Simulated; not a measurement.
Total energies of C$_{2}$H$_{5}$BO$_{2}$ (`BC(=O)CO`).

```xyz
10

B    -0.083   -1.164    0.342
C    -0.977   -0.081   -0.434
O    -2.014   -0.003   -1.027
C     0.030    1.058   -0.184
O     0.912    0.221    0.638
H    -0.444   -1.567    1.410
H     0.572   -1.912   -0.336
H     0.541    1.413   -1.081
H    -0.326    1.895    0.417
H     1.790    0.142    0.255
```

Charge 0, multiplicity 1. The geometry is a stationary point of PBE0-D4/def2-TZVP. It is one conformer, not always the lowest. Basis def2-TZVPP.

RPA on PBE orbitals: Hartree–Fock energy of these orbitals -253.05488 Eh, correlation -1.44008 Eh (frozen core).

```tsv
functional	energy without D4 (Eh)	D4 term (kJ/mol)
LDA (SPW92)	-252.48786	–
PBE	-254.27329	-16.5
B97M-V	-254.54080	–
PBE0	-254.28405	-13.7
B3LYP	-254.58503	-26.5
r2SCANh	-254.42213	-4.2
r2SCAN0	-254.40170	-4.6
HSE06 (plane-wave form)	-254.27101	-12.6
CAM-B3LYP	-254.46779	-13.6
LC-ωPBE	-254.41417	–
ωB97X-V	-254.49802	–
ωB97M-V	-254.48349	–
B2PLYP	-254.38147	–
PBE-QIDH	-254.24420	–
```

Q: Give the same for revPBE, BLYP, r2SCAN, BHLYP. (Best estimate.)

A: Computed: 
```json
{"functional": "revPBE", "energy without D4 (Eh)": "-254.50000", "D4 term (kJ/mol)": "-58.5"}
{"functional": "BLYP", "energy without D4 (Eh)": "-254.50503", "D4 term (kJ/mol)": "-37.7"}
{"functional": "r2SCAN", "energy without D4 (Eh)": "-254.43656", "D4 term (kJ/mol)": "-4.0"}
{"functional": "BHLYP", "energy without D4 (Eh)": "-254.43740", "D4 term (kJ/mol)": "-18.2"}
```

B3LYP takes the VWN-RPA correlation (the form of Gaussian; ORCA's B3LYP/G). HSE06 is the plane-wave form, built on full-range PBE exchange. The double hybrids freeze the cores in their second-order part.

LC-ωPBE has ω = 0.4 bohr⁻¹.

Wall times of runs on this molecule (10 atoms): PBE0-D4/def2-TZVPP single point, 3.9 s; LC-wPBE/def2-TZVPP single point, 4 s; wB97X-V/def2-TZVPP single point, 12 s; wB97M-V/def2-TZVPP single point, 17 s; PBE0-D4/def2-TZVP relaxation, 45 s; PBE0-D4/def2-TZVP vibrational analysis, 3.2 min. They ran on 2 threads of Arm Neoverse V1. The hosts were shared, and the program was a development build.
